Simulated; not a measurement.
A set of 12 reactions (atomization), with CCSD(T)/CBS values in kJ/mol:

```json
{"reaction": "`C[SiH2][Te]C` → 2 C• + 8 H• + Si• + Te•", "ΔE": "4070.7"}
{"reaction": "`CC1=CC(C)=[O+][Al-]([OH])([F])[O]1` → Al• + 5 C• + F• + 8 H• + 3 O•", "ΔE": "8080.3"}
{"reaction": "`N[SiH](O)[SiH3]` → 7 H• + N• + O• + 2 Si•", "ΔE": "3654.8"}
{"reaction": "`[BH]OC(C)C`• → B• + 3 C• + 8 H• + O•", "ΔE": "5033.5"}
{"reaction": "`C=CCC=O` → 4 C• + 6 H• + O•", "ΔE": "4672.6"}
{"reaction": "`F[SiH](F)[Si](Cl)(Cl)Cl` → 3 Cl• + 2 F• + H• + 2 Si•", "ΔE": "2931.9"}
{"reaction": "`C#CC(=O)OC` → 4 C• + 4 H• + 2 O•", "ΔE": "4469.7"}
{"reaction": "`CC(C)COC(=O)C(C)C` → 8 C• + 16 H• + 2 O•", "ΔE": "10723.7"}
{"reaction": "`[CH3][SnH][C]#N`• → 2 C• + 4 H• + N• + Sn•", "ΔE": "2887.1"}
{"reaction": "`C#C[Si](C)(F)Cl` → 3 C• + Cl• + F• + 4 H• + Si•", "ΔE": "4218.3"}
{"reaction": "`O=C=N[SiH](Cl)Cl` → C• + 2 Cl• + H• + N• + O• + Si•", "ΔE": "2920.4"}
{"reaction": "`N#Cc1ccccc1C#N` → 8 C• + 4 H• + 2 N•", "ΔE": "7332.2"}
```

Gas-phase electronic energies from the program, PBE0-D4/def2-TZVP geometries. CBS: MP2 limit from def2 TZ/QZ plus the TZ coupled-cluster correction, frozen cores. This one scheme is used for every species, atoms too. For atomizations the MP2-based limit and the directly extrapolated one differ by several kJ/mol either way, and by 10 to 25 for some Ge, Se and Sn compounds, so smaller differences from it don't rank the levels. DFT in def2-TZVPP. B3LYP here is the variant with VWN-RPA as its local correlation; programs differ in this. Open shells (•) are unrestricted, without spin–orbit coupling. Spin–orbit coupling would lower the free atoms: a little for Al, B, C, Cl, F, O, Si; strongly for Sn, Te. Elements past krypton have def2 core potentials. For Sn, Te outer-core shells are correlated without core-valence functions, so the limit isn't a true one: a few kJ/mol of doubt a bond, and 10 to 20 or more in all where bonds break to atoms. Each species was taken in one conformer, which may not be the lowest.

(1) Give the mean, mean absolute and largest difference (level minus CCSD(T)/CBS, kJ/mol) for: LDA (SPW92), PBE-D4, BLYP-D4, r2SCAN-D4, B3LYP-D4, r2SCANh-D4, BHLYP-D4, CAM-B3LYP-D4, ωB97X-V, B2PLYP, revPBE, r2SCANh, MP2/def2-TZVPP, MP2/CBS(def2). (Estimate.)

The largest T1 diagnostic in the set is 0.018, for Al• (customary mark 0.045).

CCSD(T)/CBS is a level of theory with its own doubt, and the functionals carry their triple-zeta basis error, so these figures describe this set and don't rank the functionals.

Results:

(1) Computed: 
| level | mean | mean absolute | largest |
| --- | --- | --- | --- |
| LDA (SPW92) | 770.3 | 770.3 | 1570.6 |
| PBE-D4 | 141.8 | 143.5 | 423.3 |
| BLYP-D4 | 9.7 | 40.7 | 147.9 |
| r2SCAN-D4 | 24.6 | 33.8 | 80.5 |
| B3LYP-D4 | -0.8 | 21.5 | 71.1 |
| r2SCANh-D4 | -14.1 | 19.3 | -48.5 |
| BHLYP-D4 | -168.6 | 168.6 | -295.1 |
| CAM-B3LYP-D4 | 19.3 | 29.5 | 68.9 |
| ωB97X-V | 11.0 | 13.2 | 37.0 |
| B2PLYP | -44.8 | 47.1 | -99.0 |
| revPBE | -81.2 | 91.3 | -185.0 |
| r2SCANh | -22.2 | 25.0 | -54.2 |
| MP2/def2-TZVPP | -8.1 | 50.8 | 116.8 |
| MP2/CBS(def2) | 126.6 | 126.6 | 312.2 |

Wall-clock times of runs on species here (7 to 26 atoms): BLYP-D4/def2-TZVPP single point (12 runs), 0.85 to 6.5 s each on 2 to 4 threads, plus one NVIDIA H100 GPU for 4 of the runs; PBE0-D4/def2-TZVPP single point (12 runs), 1.1 to 7.5 s each on 2 to 4 threads, plus one NVIDIA H100 GPU for 4 of the runs; CAM-B3LYP-D4/def2-TZVPP single point (12 runs), 1.4 to 8.5 s each on 2 to 4 threads, plus one NVIDIA H100 GPU for 4 of the runs; r2SCANh-D4/def2-TZVPP single point (12 runs), 1.7 to 13 s each on 2 to 4 threads, plus one NVIDIA H100 GPU for 4 of the runs; PBE0-D4/def2-TZVP relaxation (12 runs), 6.5 to 52 s each on 2 to 4 threads, plus one NVIDIA H100 GPU for 5 of the runs; PBE0-D4/def2-TZVP vibrational analysis (10 runs), 58 s to 3.2 min each on 2 to 4 threads, plus one NVIDIA H100 GPU for 3 of the runs. They ran on various AMD EPYC, Arm Neoverse and Intel Xeon processors. The hosts and some GPUs were shared, and the program was a development build.
